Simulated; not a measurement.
Species: Ag. Configuration: [Kr] 4d10 5s1.

Method: scalar-relativistic Kohn-Sham, RPBE, spin-polarised, spherical densities, finite nucleus; open shells are filled with parallel spins first (spin-orbit coupling, left out, can overturn this in heavy ions); Fermi nuclear charge, rms radius 4.5454 fm; computed with a radial shooting solver on a logarithmic mesh with Libxc functionals.

Energy parts (hartree):
| part | energy |
|---|---|
| total | -5316.24474 |
| kinetic | 5522.80155 |
| electron-nucleus | -12850.02004 |
| Hartree | 2160.38567 |
| exchange-correlation | -149.41191 |

Orbitals (lengths in bohr, moments of r in powers of bohr; r(90%) holds 90 % of the orbital's charge):
| orbital | occ. | eigenvalue (hartree) | <r> | <1/r> | <r^2> | r(90%) |
|---|---|---|---|---|---|---|
| 1s up | 1 | -930.8818 | 0.03111 | 49.44 | 0.001308 | 0.0558 |
| 1s down | 1 | -930.8811 | 0.03111 | 49.44 | 0.001308 | 0.0558 |
| 2s up | 1 | -137.0577 | 0.1349 | 11.23 | 0.02146 | 0.208 |
| 2s down | 1 | -137.0579 | 0.1349 | 11.23 | 0.02146 | 0.208 |
| 2p up | 3 | -122.9228 | 0.1177 | 10.85 | 0.01691 | 0.192 |
| 2p down | 3 | -122.9228 | 0.1177 | 10.85 | 0.01691 | 0.192 |
| 3s up | 1 | -25.12603 | 0.3684 | 3.945 | 0.1553 | 0.542 |
| 3s down | 1 | -25.12566 | 0.3684 | 3.945 | 0.1553 | 0.542 |
| 3p up | 3 | -20.48347 | 0.3675 | 3.758 | 0.1568 | 0.553 |
| 3p down | 3 | -20.48312 | 0.3675 | 3.758 | 0.1568 | 0.553 |
| 3d up | 5 | -13.16816 | 0.3457 | 3.531 | 0.1424 | 0.547 |
| 3d down | 5 | -13.16805 | 0.3457 | 3.531 | 0.1424 | 0.547 |
| 4s up | 1 | -3.48905 | 0.9125 | 1.511 | 0.9441 | 1.33 |
| 4s down | 1 | -3.48963 | 0.9123 | 1.511 | 0.9433 | 1.33 |
| 4p up | 3 | -2.14881 | 1.002 | 1.355 | 1.152 | 1.48 |
| 4p down | 3 | -2.14880 | 1.001 | 1.356 | 1.149 | 1.48 |
| 4d up | 5 | -0.27354 | 1.427 | 0.9638 | 2.547 | 2.34 |
| 4d down | 5 | -0.26586 | 1.406 | 0.9749 | 2.460 | 2.28 |
| 5s up | 1 | -0.17024 | 3.163 | 0.4059 | 11.70 | 4.87 |
| 5s down | 0 | -0.14328 | 3.206 | 0.4008 | 12.01 | 4.93 |
| 5p up | 0 | -0.03536 | 5.301 | 0.2434 | 33.99 | 8.51 |

The highest occupied level is 5s up at -4.633 eV. Summed over all electrons, <r^2> = 48.35 bohr^2, which gives a Langevin (diamagnetic) susceptibility term of -38.3 x 10^-6 cm^3/mol. Spin moment in Bohr magnetons: 1. The density falls to 0.001 e/bohr^3 at r = 4.25 bohr. For comparison, the ionisation energy in NIST's Atomic Spectra Database is 7.576 eV (measured). In exact Kohn-Sham theory the highest level is minus the ionisation energy, but local and semilocal functionals leave it too shallow, through self-interaction and a potential that decays too fast; potentials with the right tail come closer. The electron density at the nucleus is 1.495e+05 e/bohr^3 (large components only). The spin density at the nucleus is 16.91 e/bohr^3 (1s 0.08, 2s 0.07, 3s -0.02, 4s 0.01, 5s 16.78).

Run on one thread of a shared host, so times are rough (Arm Neoverse V2): 0.23 s of CPU time, 0.23 s wall, 16 iterations on 2440 mesh points.
